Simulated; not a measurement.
Po II, configuration [Xe] 4f14 5d8.5 6s1.5 6p5 (fractional occupations, a model configuration). Method: Dirac Kohn-Sham, PBEsol, spin-unpolarised, spherical densities, finite nucleus; open shells fill j = l - 1/2 first; Fermi nuclear charge, rms radius 5.5628 fm; computed with a radial shooting solver on a logarithmic mesh with Libxc functionals.

Normalised radial functions P(r) = r R(r) (large component), r in bohr:

r            6s1/2    6p1/2
0.0009448   0.0406   0.0048
0.0011      0.0451   0.0056
0.00127     0.0497   0.0064
0.001479    0.0548   0.0075
0.001721    0.0603   0.0088
0.002004    0.0660   0.0103
0.002333    0.0719   0.0122
0.002716    0.0778   0.0144
0.003162    0.0835   0.0170
0.003681    0.0889   0.0202
0.004285    0.0935   0.0240
0.004949    0.0968   0.0284
0.005761    0.0988   0.0337
0.006707    0.0986   0.0401
0.007808    0.0955   0.0476
0.00909     0.0890   0.0562
0.01058     0.0781   0.0660
0.01232     0.0623   0.0768
0.01434     0.0413   0.0883
0.0167      0.0149   0.1001
0.01928    -0.0145   0.1106
0.02245    -0.0488   0.1200
0.02613    -0.0840   0.1258
0.03042    -0.1162   0.1260
0.03542    -0.1406   0.1182
0.04123    -0.1513   0.1001
0.048      -0.1427   0.0700
0.05588    -0.1107   0.0277
0.06505    -0.0546  -0.0246
0.07513     0.0165  -0.0785
0.08746     0.0991  -0.1313
0.1018      0.1717  -0.1680
0.1185      0.2120  -0.1757
0.138       0.2001  -0.1443
0.1606      0.1268  -0.0717
0.187       0.0015   0.0319
0.2177     -0.1443   0.1427
0.2535     -0.2622   0.2272
0.2927     -0.3029   0.2525
0.3408     -0.2411   0.2015
0.3967     -0.0767   0.0741
0.4618      0.1441  -0.0995
0.5376      0.3463  -0.2679
0.6259      0.4519  -0.3748
0.7286      0.4100  -0.3773
0.8483      0.2167  -0.2616
0.9875     -0.0814  -0.0481
1.14       -0.3887   0.2006
1.328      -0.6605   0.4556
1.546      -0.8213   0.6518
1.799      -0.8513   0.7574
2.095      -0.7676   0.7647
2.439      -0.6113   0.6880
2.839      -0.4314   0.5564
3.305      -0.2685   0.4043
3.848      -0.1460   0.2625
4.443      -0.0716   0.1565
5.173      -0.0289   0.0801
6.022      -0.0097   0.0355
7.011      -0.0026   0.0132
8.161      -0.0006   0.0041

6s1/2: eigenvalue -28.426 eV, 5 radial nodes at r = 0.0180, 0.0728, 0.187, 0.419, 0.950 bohr, <r> = 1.93 bohr, 90 % of the charge inside 2.78 bohr. 6p1/2: eigenvalue -17.658 eV, 4 radial nodes at r = 0.0607, 0.179, 0.424, 1.02 bohr, <r> = 2.26 bohr, 90 % of the charge inside 3.30 bohr.

Time and hardware: the calculation behind this took 0.17 s (wall time) on one thread (processor not recorded).
